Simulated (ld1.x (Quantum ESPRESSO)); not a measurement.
# Cm (Z = 96): RRKJ pseudisation with LDA (PZ), scalar-relativistic reference atom.

Cm, norm-conserving RRKJ (Kleinman–Bylander form), made with ld1.x (Quantum ESPRESSO) 7.5 (LDA (PZ), scalar-relativistic). Core [Xe] 4f14 5d10 5f7, reference 6s2 6p6 6d1 7s2 7p0. Waves: 6s (bound): rc 1.40 bohr; 6p (bound): rc 2.35 bohr; 6d (bound): rc 2.70 bohr. Local part: the d channel. Core correction: none. rho0 = 0.001.

Occupied shells without a wave of their own: 7s. They enter only through the test configuration that unscreens the potential.

Q: Does this generation succeed?

A: No. ld1.x (Quantum ESPRESSO) 7.5 stopped with "run_pseudo: Errors in PS-KS equation": the pseudo-atom solver did not find the valence states with the expected number of nodes, which is the usual sign of a ghost state. Before that it printed "Warning: n=1, l=0 expected 0 nodes, found 1".

Timing: the calculation behind this lasted 0.79 s of wall time on one thread (processor not recorded).
